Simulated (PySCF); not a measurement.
Isomers of C6H12O, one GFN2-xTB conformer each. Single-point energies are computed at PBE0/pcSseg-1 (PySCF, gas phase, no added dispersion term), electronic only.

```csv
SMILES,GFN2-xTB relative energy (kcal/mol)
C[C@@H]1CC[C@H](O)C1,0.8
CCOC1CCC1,19.5
CC1CCOCC1,0.0
CO/C=C\C(C)C,27.0
```

Conformers: `[CH3:1][C@@H:2]1[CH2:3][CH2:4][C@H:5]([OH:6])[CH2:7]1` with C4–C5–O6–H -59°, C1–C2–C3–C4 -91°, C2–C3–C4–C5 -41°, C3–C4–C5–O6 160°, C4–C5–C7–C2 -16°; `[CH3:1][CH2:2][O:3][CH:4]1[CH2:5][CH2:6][CH2:7]1` with C1–C2–O3–C4 72°, C2–O3–C4–C5 167°, O3–C4–C5–C6 132°, C4–C5–C6–C7 -12°, C5–C6–C7–C4 12°, O3–C4–C7–C6 -127°; `[CH3:1][CH:2]1[CH2:3][CH2:4][O:5][CH2:6][CH2:7]1` with C1–C2–C3–C4 177°, C2–C3–C4–O5 -58°, C3–C4–O5–C6 60°, C4–O5–C6–C7 -60°; `[CH3:1][O:2]/[CH:3]=[CH:4]\[CH:5]([CH3:6])[CH3:7]` with C1–O2–C3–C4 -173°, C3–C4–C5–C6 115°.

**Question.** What does PBE0/pcSseg-1 give for the same structures?

**Answer.** 
```
              SMILES  PBE0/pcSseg-1 E (Eh)  PBE0/pcSseg-1 (kcal/mol)  GFN2-xTB (kcal/mol)  point group
C[C@@H]1CC[C@H](O)C1            -310.67968                       0.0                  0.8           C1
           CC1CCOCC1            -310.67902                       0.4                  0.0           Cs
        CO/C=C\C(C)C            -310.64389                      22.5                 27.0           C1
           CCOC1CCC1            -310.64117                      24.2                 19.5           C1
```

GFN2-xTB puts CC1CCOCC1 lowest instead; measured from each level's own lowest isomer, the values differ by up to 4.7 kcal/mol (CCOC1CCC1: 19.5 against 24.2). As drawn, the lowest has an O–H bond, which the highest lacks; the highest has a four-membered ring, which the lowest lacks. Neighbours under 2.5 kcal/mol apart (C[C@@H]1CC[C@H](O)C1 and CC1CCOCC1; CO/C=C\C(C)C and CCOC1CCC1) can change places with a better method, another conformer or zero-point energy.

**Question.** Which frontier levels, dipoles and rotational constants go with these structures?

**Answer.** 
```
              SMILES  HOMO (eV, PBE0/pcSseg-1)  LUMO (eV)  dipole (D)     A, B, C (MHz)
C[C@@H]1CC[C@H](O)C1                     -7.45       1.22        1.71  4359, 2027, 1720
           CC1CCOCC1                     -7.14       1.56        1.48  4607, 2231, 1652
        CO/C=C\C(C)C                     -6.22       0.97        1.60  5488, 1239, 1183
           CCOC1CCC1                     -7.09       1.42        1.20  5915, 1635, 1379
```

Time and hardware: 4 timed runs behind this (PBE0/pcSseg-1 NMR shielding; inputs of 19 atoms) took 23 to 93 s of wall time each, on one thread (processor not recorded).
